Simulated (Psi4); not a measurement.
H2F4Ga2, singlet, at the geometry of the source list; B3LYP/3-21G run with Psi4.

Psi4 was given this input:
```
memory 2 GB

molecule {
0 1
Ga    1.26510000    0.00000000    0.00000000
Ga   -1.26510000    0.00000000   -0.00000000
H    -0.00000000    1.33270000   -0.00000000
F     2.08290000   -0.00000000    1.52740000
F     2.08290000   -0.00000000   -1.52740000
H    -0.00000000   -1.33270000   -0.00000000
F    -2.08290000   -0.00000000    1.52740000
F    -2.08290000   -0.00000000   -1.52740000
}

set {
  basis 3-21g
}

energy('b3lyp')
print_variables()
```

It wrote (shortened):

```
   => Loading Basis Set <=

    Name: 3-21G
    Role: ORBITAL
    Keyword: BASIS

         ---------------------------------------------------------
                                   SCF
               by Justin Turney, Rob Parrish, Andy Simmonett
                          and Daniel G. A. Smith
                              RKS Reference
         ---------------------------------------------------------

  ==> Geometry <==

    Molecular point group: d2h
    Full point group: D2h

    Geometry (in Angstrom), charge = 0, multiplicity = 1:

       Center              X                  Y                   Z               Mass
    ------------   -----------------  -----------------  -----------------  -----------------
         GA           1.265100000000     0.000000000000     0.000000000000    68.925573500000
         GA          -1.265100000000    -0.000000000000     0.000000000000    68.925573500000
         H           -0.000000000000     1.332700000000     0.000000000000     1.007825032230
         F            2.082900000000     0.000000000000     1.527400000000    18.998403162730
         F            2.082900000000     0.000000000000    -1.527400000000    18.998403162730
         H            0.000000000000    -1.332700000000     0.000000000000     1.007825032230
         F           -2.082900000000    -0.000000000000     1.527400000000    18.998403162730
         F           -2.082900000000    -0.000000000000    -1.527400000000    18.998403162730

  Running in d2h symmetry.

  Rotational constants: A =      0.09320  B =      0.03043  C =      0.02317 [cm^-1]
  Rotational constants: A =   2794.16641  B =    912.39475  C =    694.57090 [MHz]
  Nuclear repulsion =  816.584067234365648

  Charge       = 0
  Multiplicity = 1
  Electrons    = 100
  Nalpha       = 50
  Nbeta        = 50

  ==> Algorithm <==

  SCF Algorithm Type is DF.
  DIIS enabled.
  MOM disabled.
  Fractional occupation disabled.
  Guess Type is SAD.
  Energy threshold   = 1.00e-06
  Density threshold  = 1.00e-06
  Integral threshold = 1.00e-12

  ==> Primary Basis <==

  Basis Set: 3-21G
    Blend: 3-21G
    Number of shells: 44
    Number of basis functions: 86
    Number of Cartesian functions: 86
    Spherical Harmonics?: false
    Max angular momentum: 2

  ==> DFT Potential <==

   => LibXC <=

    Version 7.1.2
    S. Lehtola, C. Steigemann, M. J. T. Oliveira, and M. A. L. Marques,  SoftwareX 7, 1–5 (2018) (10.1016/j.softx.2017.11.002)

   => Composite Functional: B3LYP <=

    B3LYP Hyb-GGA Exchange-Correlation Functional

    P. J. Stephens, F. J. Devlin, C. F. Chabalowski, and M. J. Frisch,  J. Phys. Chem. 98, 11623 (1994) (10.1021/j100096a001)

    Deriv               =              1
    GGA                 =           TRUE
    Meta                =          FALSE

    Exchange Hybrid     =           TRUE
    MP2 Hybrid          =          FALSE

   => Exchange Functionals <=

    0.0800   Slater exchange
    0.7200         Becke 88

   => Exact (HF) Exchange <=

    0.2000               HF

   => Correlation Functionals <=

    0.1900   Vosko, Wilk & Nusair (VWN5_RPA)
    0.8100   Lee, Yang & Parr

   => LibXC Density Thresholds  <==

    XC_HYB_GGA_XC_B3LYP:  1.00E-15

   => Molecular Quadrature <=

    Radial Scheme          =       TREUTLER
    Pruning Scheme         =           NONE
    Nuclear Scheme         =       TREUTLER

    Blocking Scheme        =         OCTREE
    BS radius alpha        =              1
    Pruning alpha          =              1
    Radial Points          =             75
    Spherical Points       =            302
    Total Points           =         172966
    Total Blocks           =           1349
    Max Points             =            256
    Max Functions          =             69
    Weights Tolerance      =       1.00E-15

   => Loading Basis Set <=

    Name: (3-21G AUX)
    Role: JKFIT
    Keyword: DF_BASIS_SCF

  ==> Integral Setup <==

  SCF_SUBTYPE=INCORE selected. In-core MEM_DF algorithm will be used.
  Using in-core AOs.

  ==> MemDFJK: Density-Fitted J/K Matrices <==

    J tasked:                   Yes
    K tasked:                   Yes
    wK tasked:                   No
    Algorithm:                 Core
    Schwarz Cutoff:           1E-12
    Mask sparsity (%):      18.0909
    Fitting Condition:        1E-10

   => Auxiliary Basis Set <=

  Basis Set: (3-21G AUX)
    Blend: DEF2-UNIVERSAL-JKFIT
    Number of shells: 232
    Number of basis functions: 1154
    Number of Cartesian functions: 1154
    Spherical Harmonics?: false
    Max angular momentum: 5

  Minimum eigenvalue in the overlap matrix is 1.5398768466E-02.
  Reciprocal condition number of the overlap matrix is 3.9104262649E-03.
    Using symmetric orthogonalization.

  ==> Pre-Iterations <==

  SCF Guess: Superposition of Atomic Densities via on-the-fly atomic UHF (no occupation information).

   -------------------------
    Irrep   Nso     Nmo
   -------------------------
     Ag        21      21
     B1g        7       7
     B2g       12      12
     B3g        3       3
     Au         3       3
     B1u       12      12
     B2u        9       9
     B3u       19      19
   -------------------------
    Total      86      86
   -------------------------

  ==> Iterations <==

                           Total Energy        Delta E     RMS |[F,P]|

   @DF-RKS iter SAD: -4222.18429731691413   -4.22218e+03   0.00000e+00
   @DF-RKS iter   1: -4228.75440507428630   -6.57011e+00   3.95162e-02 DIIS/ADIIS
   @DF-RKS iter   2: -4229.25806913190172   -5.03664e-01   2.36717e-02 DIIS/ADIIS
   @DF-RKS iter   3: -4229.38225984697510   -1.24191e-01   2.07362e-02 DIIS/ADIIS
   @DF-RKS iter   4: -4229.54489244094566   -1.62633e-01   2.57715e-03 DIIS/ADIIS
   @DF-RKS iter   5: -4229.54772517342462   -2.83273e-03   2.50923e-04 DIIS/ADIIS
   @DF-RKS iter   6: -4229.54775735759176   -3.21842e-05   1.38539e-05 DIIS
   @DF-RKS iter   7: -4229.54775744637755   -8.87858e-08   1.19276e-06 DIIS
   @DF-RKS iter   8: -4229.54775744754625   -1.16870e-09   3.01290e-07 DIIS
  Energy and wave function converged.

  ==> Post-Iterations <==

   Electrons on quadrature grid:
      Ntotal   =  100.0001657049 ; deviation = 1.657e-04

    Orbital Energies [Eh]
    ---------------------

    Doubly Occupied:

       1B3u -370.239946     1Ag  -370.239938     2B3u  -45.800853
       2Ag   -45.800788     1B2u  -40.456573     1B1g  -40.456554
       3B3u  -40.456222     3Ag   -40.455755     1B2g  -40.455016
       1B1u  -40.454681     2B2g  -24.546138     4Ag   -24.545788
       4B3u  -24.545693     2B1u  -24.545580     5Ag    -5.521579
       5B3u   -5.521527     6Ag    -3.785017     2B2u   -3.784553
       2B1g   -3.784486     6B3u   -3.784267     3B2g   -3.780938
       3B1u   -3.780857     7Ag    -1.154030     7B3u   -1.153488
       4B2g   -1.146835     4B1u   -1.146581     3B2u   -0.810611
       8Ag    -0.805024     5B1u   -0.804575     8B3u   -0.802838
       9Ag    -0.802100     5B2g   -0.800193     9B3u   -0.799761
       3B1g   -0.798960     1B3g   -0.797608     1Au    -0.797602
      10Ag    -0.580938    10B3u   -0.476202    11Ag    -0.438086
       4B2u   -0.437855     6B1u   -0.428473     6B2g   -0.424376
       4B1g   -0.405350    11B3u   -0.397667     7B1u   -0.380028
       2B3g   -0.377131     2Au    -0.377034     7B2g   -0.376840
      12Ag    -0.375328     5B2u   -0.356613

    Virtual:

      12B3u   -0.100733     5B1g   -0.024162    13Ag    -0.011579
       8B1u   -0.010866    14Ag    -0.000934     6B2u    0.068875
      13B3u    0.078968    15Ag     0.128280     8B2g    0.136085
       7B2u    0.169803     6B1g    0.174847    16Ag     0.199862
       9B1u    0.239212    14B3u    0.246438    15B3u    0.259193
       9B2g    0.327438    17Ag     1.025585     8B2u    1.052197
       3B3g    1.798868     3Au     1.798884    10B2g    1.810565
      10B1u    1.826382     7B1g    1.902569    16B3u    1.936645
       9B2u    1.942517    18Ag     1.947491    11B1u    1.989214
      19Ag     2.034777    17B3u    2.061408    11B2g    2.098029
      12B1u    3.148008    18B3u    3.207915    20Ag     3.255401
      12B2g    3.394229    21Ag     5.272311    19B3u    5.746464

    Final Occupation by Irrep:
             Ag   B1g   B2g   B3g    Au   B1u   B2u   B3u
    DOCC [    12,    4,    7,    2,    2,    7,    5,   11 ]
    NA   [    12,    4,    7,    2,    2,    7,    5,   11 ]
    NB   [    12,    4,    7,    2,    2,    7,    5,   11 ]

  @DF-RKS Final Energy: -4229.54775744754625

   => Energetics <=

    Nuclear Repulsion Energy =            816.5840672343656479
    One-Electron Energy =               -7532.2857868558394330
    Two-Electron Energy =                2641.4036606592835597
    DFT Exchange-Correlation Energy =    -155.2496984853555659
    Empirical Dispersion Energy =           0.0000000000000000
    VV10 Nonlocal Energy =                  0.0000000000000000
    Total Energy =                      -4229.5477574475462461

Computation Completed

Properties will be evaluated at   0.000000,   0.000000,   0.000000 [a0]

Properties computed using the SCF density matrix

 Multipole Moments:

 ------------------------------------------------------------------------------------
     Multipole            Electronic (a.u.)      Nuclear  (a.u.)        Total (a.u.)
 ------------------------------------------------------------------------------------

 L = 1.  Multiply by 2.5417464519 to convert [e a0] to [Debye]
 Dipole X            :          0.0000000            0.0000000            0.0000000
 Dipole Y            :          0.0000000           -0.0000000           -0.0000000
 Dipole Z            :          0.0000000            0.0000000            0.0000000
 Magnitude           :                                                    0.0000000

 ------------------------------------------------------------------------------------

  Variable Map:
  ----------------------------------------------------------------------------
  "CURRENT ENERGY"              =>   -4229.547757447546
  "CURRENT REFERENCE ENERGY"    =>   -4229.547757447546
  "DD SOLVATION ENERGY"         =>       0.000000000000
  "DFT FUNCTIONAL TOTAL ENERGY" =>   -4229.547757447546
  "DFT TOTAL ENERGY"            =>   -4229.547757447546
  "DFT VV10 ENERGY"             =>       0.000000000000
  "DFT XC ENERGY"               =>    -155.249698485356
  "GRID ELECTRONS ALPHA"        =>      50.000082852461
  "GRID ELECTRONS BETA"         =>      50.000082852461
  "GRID ELECTRONS TOTAL"        =>     100.000165704922
  "NUCLEAR REPULSION ENERGY"    =>     816.584067234366
  "ONE-ELECTRON ENERGY"         =>   -7532.285786855839
  "PCM POLARIZATION ENERGY"     =>       0.000000000000
  "PE ENERGY"                   =>       0.000000000000
  "SCF ITERATION ENERGY"        =>   -4229.547757447546
  "SCF ITERATIONS"              =>       8.000000000000
  "SCF TOTAL ENERGY"            =>   -4229.547757447546
  "TWO-ELECTRON ENERGY"         =>    2641.403660659284
  "XC GRID RADIAL POINTS"       =>      75.000000000000
  "XC GRID SPHERICAL POINTS"    =>     302.000000000000
  "XC GRID TOTAL POINTS"        =>  172966.000000000000

  Array Variable Map:
  ----------------------------------------------------------------------------
  "CURRENT DIPOLE"              =>       0.000000000000 ... 0.000000000000 1 by 3
  "SCF DIPOLE"                  =>       0.000000000000 ... 0.000000000000 1 by 3
  "SCF TOTAL ENERGIES"          =>   -4222.184297316914 ... -4229.547757447546 1 by 9
```
